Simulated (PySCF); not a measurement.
PySCF input (HF/def2-TZVPD):

```python
from pyscf import gto, scf, dft

mol = gto.M(
    atom='''
    Al   -0.00653357    0.01315504   -0.00794229
    F    -1.39024871   -0.84274989   -0.23757517
    F     0.07204872    1.54413220   -0.58607768
    O     1.32366063   -0.62215038    0.79430802
    H     1.35945132   -1.50625337    1.16166128
    ''',
    basis='def2-tzvpd',
    charge=0,
    spin=0,
    verbose=4,
)

mf = scf.RHF(mol).density_fit(auxbasis='def2-universal-jkfit')
mf.conv_tol = 1e-9
mf.max_cycle = 100
mf.max_memory = 1500
mf.kernel()
if not mf.converged:
    mf = mf.newton()
    mf.kernel(mf.make_rdm1())
mf.analyze()
```

End of the output:

```
Extra cycle  E= -516.598435367662  delta_E= -2.16e-11  |g|= 3.05e-06  |ddm|= 7.52e-06
converged SCF energy = -516.598435367662
**** SCF Summaries ****
Total Energy =                        -516.598435367662432
Nuclear Repulsion Energy =             159.997624443302271
One-electron Energy =                -1040.254008876413764
Two-electron Energy =                  363.657949065449088
Two-electron Coulomb Energy =          410.846723428286793
DFT Exchange-Correlation Energy =      -47.188774362837705
HOMO-LUMO gap [eV] =                    15.068506220641336
**** MO energy ****
MO #1   energy= -58.5174828546617  occ= 2
MO #2   energy= -26.2722759010594  occ= 2
MO #3   energy= -26.2688218430741  occ= 2
MO #4   energy= -20.5669421846379  occ= 2
MO #5   energy= -4.93045738508686  occ= 2
MO #6   energy= -3.24888999275419  occ= 2
MO #7   energy= -3.24684834385048  occ= 2
MO #8   energy= -3.24618203222167  occ= 2
MO #9   energy= -1.56041256111819  occ= 2
MO #10  energy= -1.55138651529741  occ= 2
MO #11  energy= -1.33271316983249  occ= 2
MO #12  energy= -0.727765266851453 occ= 2
MO #13  energy= -0.691730025500599 occ= 2
MO #14  energy= -0.671505154046164 occ= 2
MO #15  energy= -0.64832861660397  occ= 2
MO #16  energy= -0.646934348791037 occ= 2
MO #17  energy= -0.633997431823927 occ= 2
MO #18  energy= -0.627932815063893 occ= 2
MO #19  energy= -0.549716748701428 occ= 2
MO #20  energy= -0.528726666816338 occ= 2
MO #21  energy= 0.0250307275907744 occ= 0
MO #22  energy= 0.079096051178847  occ= 0
MO #23  energy= 0.0875920320944679 occ= 0
MO #24  energy= 0.0996135622689112 occ= 0
MO #25  energy= 0.110833689263501  occ= 0
MO #26  energy= 0.118731244483252  occ= 0
MO #27  energy= 0.119941145866845  occ= 0
MO #28  energy= 0.123645425503918  occ= 0
MO #29  energy= 0.129242320248198  occ= 0
MO #30  energy= 0.141579789091978  occ= 0
MO #31  energy= 0.164370773735575  occ= 0
MO #32  energy= 0.184226793391577  occ= 0
MO #33  energy= 0.18577798108967   occ= 0
MO #34  energy= 0.230139931817068  occ= 0
MO #35  energy= 0.232472216298758  occ= 0
MO #36  energy= 0.238646217055745  occ= 0
MO #37  energy= 0.240561754839442  occ= 0
MO #38  energy= 0.26170923222188   occ= 0
MO #39  energy= 0.281540114826733  occ= 0
MO #40  energy= 0.294622271680489  occ= 0
MO #41  energy= 0.316430905765247  occ= 0
MO #42  energy= 0.342617204857103  occ= 0
MO #43  energy= 0.347269229543254  occ= 0
MO #44  energy= 0.36932320354349   occ= 0
MO #45  energy= 0.375314069642734  occ= 0
MO #46  energy= 0.399040466529663  occ= 0
MO #47  energy= 0.401363240605151  occ= 0
MO #48  energy= 0.403664481447624  occ= 0
MO #49  energy= 0.408084570263636  occ= 0
MO #50  energy= 0.420369001475568  occ= 0
MO #51  energy= 0.45751867813691   occ= 0
MO #52  energy= 0.481909275711229  occ= 0
MO #53  energy= 0.533582129220015  occ= 0
MO #54  energy= 0.600592892486566  occ= 0
MO #55  energy= 0.618652791482267  occ= 0
MO #56  energy= 0.633642911415831  occ= 0
MO #57  energy= 0.657595439736917  occ= 0
MO #58  energy= 0.669073733483479  occ= 0
MO #59  energy= 0.67790153925138   occ= 0
MO #60  energy= 0.706340724967655  occ= 0
MO #61  energy= 0.714128720193507  occ= 0
MO #62  energy= 0.727769503609746  occ= 0
MO #63  energy= 0.74569495551678   occ= 0
MO #64  energy= 0.751370165027638  occ= 0
MO #65  energy= 0.780047913658469  occ= 0
MO #66  energy= 0.786860955792319  occ= 0
MO #67  energy= 0.826252949872712  occ= 0
MO #68  energy= 0.851854029643742  occ= 0
MO #69  energy= 0.868617304304398  occ= 0
MO #70  energy= 0.913580632546166  occ= 0
MO #71  energy= 0.936314669012154  occ= 0
MO #72  energy= 0.976737063956541  occ= 0
MO #73  energy= 0.983480447510226  occ= 0
MO #74  energy= 0.987386684664071  occ= 0
MO #75  energy= 0.999332970178368  occ= 0
MO #76  energy= 1.01555723042463   occ= 0
MO #77  energy= 1.0227737796765    occ= 0
MO #78  energy= 1.04716016876242   occ= 0
MO #79  energy= 1.08540894013178   occ= 0
MO #80  energy= 1.13610147459577   occ= 0
MO #81  energy= 1.16967679812727   occ= 0
MO #82  energy= 1.17637915119504   occ= 0
MO #83  energy= 1.25555810593995   occ= 0
MO #84  energy= 1.30146769198876   occ= 0
MO #85  energy= 1.31416311379315   occ= 0
MO #86  energy= 1.31642780205015   occ= 0
MO #87  energy= 1.34059317374274   occ= 0
MO #88  energy= 1.36922726156745   occ= 0
MO #89  energy= 1.37016670460748   occ= 0
MO #90  energy= 1.39405655038227   occ= 0
MO #91  energy= 1.45963923568271   occ= 0
MO #92  energy= 1.51862262839371   occ= 0
MO #93  energy= 1.52223440694238   occ= 0
MO #94  energy= 1.65290830537638   occ= 0
MO #95  energy= 1.77340001672135   occ= 0
MO #96  energy= 1.87735678421382   occ= 0
MO #97  energy= 2.00896573072263   occ= 0
MO #98  energy= 2.15313803020332   occ= 0
MO #99  energy= 2.16609264189574   occ= 0
MO #100 energy= 2.36844488635644   occ= 0
MO #101 energy= 2.42437772065253   occ= 0
MO #102 energy= 2.47219941097803   occ= 0
MO #103 energy= 2.55892540071671   occ= 0
MO #104 energy= 2.59147658711408   occ= 0
MO #105 energy= 2.59544651542537   occ= 0
MO #106 energy= 2.61861052079647   occ= 0
MO #107 energy= 2.64741826276408   occ= 0
[...]
```
